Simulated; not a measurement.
Reactions of H$_{5}$NSiTe, SMILES `N[SiH2][TeH]`.

Gas-phase electronic energies from the program, PBE0-D4/def2-TZVP geometries. CCSD(T)/CBS adds triple-zeta CCSD(T) − MP2 to the extrapolated MP2 energy (def2 sets, frozen cores). This one scheme is used for every species, atoms too. DFT in def2-TZVPP. B3LYP here is the variant with VWN-RPA as its local correlation; programs differ in this. No spin–orbit coupling; open shells (•) take unrestricted orbitals. Spin–orbit coupling would lower the free atoms: a little for Si; strongly for Te. def2 core potentials past Kr. For Se, Te outer-core shells are correlated without core-valence functions, so the limit isn't a true one: a few kJ/mol of doubt a bond, and 10 to 20 or more in all where bonds break to atoms. Scalar relativity is left out up to krypton. Each species was taken in one conformer, which may not be the lowest. Close contacts that the SMILES don't draw, and that count in the energies: H···Al 2.00 Å in `N[SiH2][AlH][S][SiH3]`.

| reaction | B3LYP-D4 (kJ/mol) | r2SCAN-D4 (kJ/mol) | CCSD(T)/CBS(def2) (kJ/mol) |
| --- | --- | --- | --- |
| `N[SiH2][TeH]` + `C=CS` → `C=CS[SiH2]N` + H₂Te | -4 | -2 | -2 |
| `N[SiH2][TeH]` + `SS` → `N[SiH2]SS` + H₂Te | -8 | -7 | -5 |
| `N[SiH2][TeH]` + H₂ → H₂Te + `N[SiH3]` | 47 | 54 | 52 |
| `N[SiH2][TeH]` → 5 H• + N• + Si• + Te• | 2365 | 2344 | 2377 |
| `N[SiH2][TeH]` + `O=C[SeH]` → `N[SiH2]C(=O)[SeH]` + H₂Te | 57 | 60 | 61 |
| `N[SiH2][TeH]` → `N[SiH]` + H₂Te | 212 | 235 | 223 |
| `N[SiH2][TeH]` + `[F][AlH][NH][SiH3]` → `[SiH3][NH][AlH][TeH]` + `N[SiH2]F` | -18 | -17 | -21 |
| `N[SiH2][TeH]` + `BO` → `BO[SiH2]N` + H₂Te | -40 | -35 | -37 |
| `N[SiH2][TeH]` + `N[SiH2][AlH][S][SiH3]` → `N[SiH2][AlH][TeH]` + `N[SiH2]S[SiH3]` | -3 | 4 | -2 |
| `N[SiH2][TeH]` + H₂Se → `[SeH][SiH2][TeH]` + NH₃ | -9 | -11 | -15 |

Largest T1 diagnostic: 0.015, for `N[SiH]`.

Wall-clock times of runs on species here (2 to 13 atoms): PBE0-D4/def2-TZVPP single point (22 runs), 0.05 to 4.6 s each; B3LYP-D4/def2-TZVPP single point (22 runs), 0.1 to 7 s each; r2SCAN-D4/def2-TZVPP single point (22 runs), 0.2 to 7.5 s each; PBE0-D4/def2-TZVP relaxation (22 runs), 0.15 s to 1.8 min each; PBE0-D4/def2-TZVP vibrational analysis (16 runs), 0.15 s to 2.7 min each; CCSD(T)/def2-TZVPP single point (22 runs), 0.1 s to 3.1 min each. They ran on 2 to 4 threads of various AMD EPYC, Arm Neoverse and Intel Xeon processors (where recorded). Some hosts were shared, and the program was a development build.
